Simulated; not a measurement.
Fe+, 25 electrons, occupied as [Ar] 3d6 4s1. Method: scalar-relativistic Kohn-Sham, r2SCAN, spin-polarised, spherical densities, finite nucleus; open shells are filled with parallel spins first; meta-GGA in the generalised Kohn-Sham scheme; Fermi nuclear charge, rms radius 3.7377 fm; computed with a radial shooting solver on a logarithmic mesh with Libxc functionals.

Normalised radial functions P(r) = r R(r), r in bohr:

r	3d down	4p up
0.002213	0.0000	0.0003
0.002536	0.0000	0.0004
0.002905	0.0000	0.0005
0.003329	0.0000	0.0006
0.003813	0.0000	0.0008
0.004369	0.0000	0.0010
0.005006	0.0000	0.0013
0.005735	0.0000	0.0017
0.00657	0.0000	0.0022
0.007527	0.0001	0.0028
0.008624	0.0001	0.0036
0.00988	0.0001	0.0046
0.01132	0.0002	0.0059
0.01297	0.0003	0.0075
0.01486	0.0005	0.0096
0.01716	0.0007	0.0123
0.01966	0.0010	0.0156
0.02252	0.0015	0.0197
0.0258	0.0021	0.0247
0.02956	0.0031	0.0307
0.03387	0.0045	0.0380
0.0388	0.0065	0.0467
0.04446	0.0093	0.0568
0.05093	0.0132	0.0684
0.05835	0.0187	0.0813
0.06686	0.0263	0.0953
0.0766	0.0367	0.1099
0.08775	0.0507	0.1243
0.1005	0.0694	0.1373
0.1152	0.0939	0.1475
0.132	0.1253	0.1530
0.1512	0.1650	0.1518
0.1732	0.2139	0.1417
0.1984	0.2727	0.1209
0.2274	0.3415	0.0882
0.2605	0.4192	0.0437
0.2984	0.5036	-0.0111
0.3419	0.5917	-0.0729
0.3917	0.6799	-0.1363
0.4488	0.7620	-0.1940
0.5142	0.8314	-0.2381
0.5891	0.8832	-0.2605
0.6749	0.9107	-0.2548
0.7732	0.9109	-0.2176
0.8858	0.8843	-0.1495
1.015	0.8333	-0.0549
1.163	0.7626	0.0590
1.343	0.6730	0.1908
1.538	0.5819	0.3159
1.763	0.4905	0.4320
2.019	0.4027	0.5287
2.314	0.3206	0.5954
2.651	0.2465	0.6227
3.037	0.1819	0.6068
3.479	0.1278	0.5505
3.986	0.0846	0.4627
4.567	0.0523	0.3572
5.232	0.0300	0.2508
5.994	0.0157	0.1611
6.867	0.0074	0.0951
7.868	0.0031	0.0507
9.014	0.0011	0.0243
10.33	0.0004	0.0103

3d down: eigenvalue -12.432 eV, 0 radial nodes, <r> = 1.15 bohr, 90 % of the charge inside 2.04 bohr. 4p up (empty): eigenvalue -7.637 eV, 2 radial nodes at r = 0.291, 1.09 bohr, <r> = 3.16 bohr, 90 % of the charge inside 4.69 bohr.

Cost: the calculation behind this took 0.23 s of wall time on one thread (processor not recorded).
